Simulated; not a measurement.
```yaml
crystal:
  periodic: [false, false, false]
  atoms:
    - {symbol: C, position_ang: [0.948047, -1.071818, 2.509586]}
    - {symbol: C, position_ang: [0.299690, 0.135055, 2.575914]}
    - {symbol: C, position_ang: [1.572461, 1.257159, 3.012554]}
    - {symbol: C, position_ang: [2.508263, 0.678007, 2.764499]}
    - {symbol: C, position_ang: [2.103392, -0.620488, 2.445819]}
    - {symbol: C, position_ang: [3.644034, 0.179013, 0.221986]}
    - {symbol: C, position_ang: [1.715611, 1.813532, -0.559489]}
    - {symbol: C, position_ang: [-0.989336, 2.283588, 0.083137]}
    - {symbol: C, position_ang: [-2.780056, 1.217112, -0.768650]}
    - {symbol: C, position_ang: [0.805383, -0.189431, -2.809320]}
    - {symbol: C, position_ang: [-1.535052, -1.310928, -2.808955]}
    - {symbol: C, position_ang: [-2.393220, -1.252466, 1.514332]}
    - {symbol: C, position_ang: [-1.137399, -2.658512, -0.035003]}
    - {symbol: C, position_ang: [2.078838, -1.382749, -0.672408]}
    - {symbol: Mo, position_ang: [1.496775, -0.050807, 0.657601]}
    - {symbol: N, position_ang: [-1.661869, 1.249878, -0.042372]}
    - {symbol: N, position_ang: [-0.529442, -0.437762, -1.950704]}
    - {symbol: N, position_ang: [-1.701791, -1.259330, 0.033245]}
    - {symbol: O, position_ang: [1.937563, 2.562076, -1.169968]}
    - {symbol: O, position_ang: [2.222153, -2.319627, -1.163642]}
    - {symbol: P, position_ang: [-0.707944, 0.302349, -0.787388]}
    - {symbol: H, position_ang: [0.135027, -1.833898, 2.698965]}
    - {symbol: H, position_ang: [-0.740800, 0.599930, 3.010755]}
    - {symbol: H, position_ang: [1.516049, 2.505227, 2.912680]}
    - {symbol: H, position_ang: [3.637512, 0.450746, 2.983402]}
    - {symbol: H, position_ang: [2.796371, -1.499960, 2.571720]}
    - {symbol: H, position_ang: [4.154413, 1.259239, 0.334556]}
    - {symbol: H, position_ang: [3.889556, 0.360199, -1.123471]}
    - {symbol: H, position_ang: [4.246618, -0.505499, 0.875016]}
    - {symbol: H, position_ang: [-0.186779, 2.601453, 0.983563]}
    - {symbol: H, position_ang: [-1.026298, 3.310793, -0.691000]}
    - {symbol: H, position_ang: [-1.941382, 2.986801, 0.850798]}
    - {symbol: H, position_ang: [-3.728444, 1.852583, -0.421449]}
    - {symbol: H, position_ang: [-2.913245, 1.822908, -1.754738]}
    - {symbol: H, position_ang: [-3.320507, 0.104457, -1.070647]}
    - {symbol: H, position_ang: [0.837928, -0.805603, -3.812292]}
    - {symbol: H, position_ang: [1.304272, 0.419529, -2.791861]}
    - {symbol: H, position_ang: [0.244673, 1.242474, -3.451826]}
    - {symbol: H, position_ang: [-2.119063, -1.315002, -2.211601]}
    - {symbol: H, position_ang: [-1.619028, -1.903891, -3.400254]}
    - {symbol: H, position_ang: [-1.784839, 0.077147, -3.620334]}
    - {symbol: H, position_ang: [-3.584298, -1.474919, 0.922724]}
    - {symbol: H, position_ang: [-2.142712, -1.495981, 2.140070]}
    - {symbol: H, position_ang: [-2.748189, -0.207828, 1.289026]}
    - {symbol: H, position_ang: [-0.523524, -3.236534, 0.964904]}
    - {symbol: H, position_ang: [-2.008640, -3.138783, -0.179991]}
    - {symbol: H, position_ang: [-0.725916, -2.765616, -1.116589]}
basis:
  gaussian: {orbitals: STO-3G}
hamiltonian: {xc: {name: B3LYP5}}
scf: {omitted_lower_state_checks: [starts]}
output: {forces: true}
```

```sh
$ dft run in.yaml --threads 4 --pin off --events-out ev --progress --plain --max-ram 41984MiB --backend cuda --devices 0, --max-vram 37GiB
```

Output, abridged:

```
Functional definition: B3LYP5
2229 factors; integrals over basis functions are off by at most 8.6e-5 eV
mean field evaluation 1: about -139457.9309 eV, gradient 4.8e1 eV
mean field evaluation 2: about -139358.6144 eV, gradient 1.6e2 eV
mean field evaluation 4: about -139465.4567 eV, gradient 2.2e1 eV
mean field evaluation 8: about -139466.8286 eV, gradient 8.0e-1 eV
mean field evaluation 16: about -139466.5802 eV, gradient 1.4e-2 eV
mean field -139466.58019049 eV, -5125.3022881573 hartree, gradient 4.1e-5 eV, S^2 0.000000; 0 other end points of the search recorded, 0 dependent functions left out
reference -139466.58054748 eV, -5125.3023012763 hartree; 102, 102 occupied and 55, 55 virtual orbitals, 2229 factors
Total energy: -139466.58054748 eV, -5125.3023012763 hartree
Atom 0 force   -16.822615    -5.176854     1.726901 eV/Å
Atom 1 force    -3.890779    10.734287     1.475939 eV/Å
Atom 2 force   -25.975154    18.370505     2.260212 eV/Å
Atom 3 force    26.286905   -15.178339    -3.355895 eV/Å
Atom 4 force    17.654714    -9.715100    -0.462921 eV/Å
Atom 5 force     1.772954     4.659697    -4.286407 eV/Å
Atom 6 force   -10.209298   -36.522284    28.794935 eV/Å
Atom 7 force     2.810131    25.045885     8.592024 eV/Å
Atom 8 force   -15.659056     1.175195    -6.084292 eV/Å
Atom 9 force   -25.477993   -20.567162    -6.085160 eV/Å
Atom 10 force    14.944425    24.542437    -1.217951 eV/Å
Atom 11 force   -23.324303    20.839042   -52.005155 eV/Å
Atom 12 force     5.217450     0.469696     0.024343 eV/Å
Atom 13 force    -6.082097    20.218679    13.435904 eV/Å
Atom 14 force     1.515871     6.629358    -3.311782 eV/Å
Atom 15 force    -7.063005    -7.001869     1.503272 eV/Å
Atom 16 force     6.262514   -13.074584   -22.330180 eV/Å
Atom 17 force     1.068772    -0.577632     2.361777 eV/Å
Atom 18 force    10.275329    34.610376   -27.778000 eV/Å
Atom 19 force     4.332993   -20.785136   -11.671462 eV/Å
Atom 20 force     8.296659    -3.101871    18.756309 eV/Å
Atom 21 force     2.711827    -0.893578     0.070581 eV/Å
Atom 22 force     2.447752    -2.191296    -1.839581 eV/Å
Atom 23 force    -0.483793    -3.757579     1.362345 eV/Å
Atom 24 force    -1.891407     2.965466    -0.744546 eV/Å
Atom 25 force     0.971804     1.403626    -0.324014 eV/Å
Atom 26 force    -1.529842    -2.037643     1.255558 eV/Å
Atom 27 force    -0.397098    -2.508352     4.721376 eV/Å
Atom 28 force     0.383845    -0.041196    -1.589641 eV/Å
Atom 29 force    -1.790593    -2.487027    -3.090629 eV/Å
Atom 30 force     0.817070    -4.184709     1.133399 eV/Å
Atom 31 force     2.848042    -1.486504    -2.043857 eV/Å
Atom 32 force     1.932882    -1.723224     1.457834 eV/Å
Atom 33 force     2.414824    -1.187532     0.419776 eV/Å
Atom 34 force     2.579569     3.550598     1.647487 eV/Å
Atom 35 force    -0.029435     0.892936     2.740119 eV/Å
Atom 36 force    21.878780    23.192923     3.694396 eV/Å
Atom 37 force     0.371239    -3.523511     0.401882 eV/Å
Atom 38 force   -17.002664    -0.711629    15.587178 eV/Å
Atom 39 force     0.483074   -15.908863   -15.469998 eV/Å
Atom 40 force    -0.143494    -5.173320     1.832818 eV/Å
Atom 41 force     3.965852    -1.439246     3.673664 eV/Å
Atom 42 force    17.270730   -17.282179    43.144090 eV/Å
Atom 43 force     1.452290     0.118834     3.005960 eV/Å
Atom 44 force    -1.645780     2.426808    -3.827440 eV/Å
Atom 45 force    -4.408952    -3.488694     0.165234 eV/Å
Atom 46 force     0.859062    -0.119436     2.273599 eV/Å
Dipole moment:    -0.972868     0.551413    -0.736600 e Å
Checks for a lower state left out: starts
```

It took 3.4 s on 4 threads of AMD EPYC 7R13 on a shared host and a share (37 GiB) of an NVIDIA H100 80GB HBM3, peak host memory 1.1 GiB.
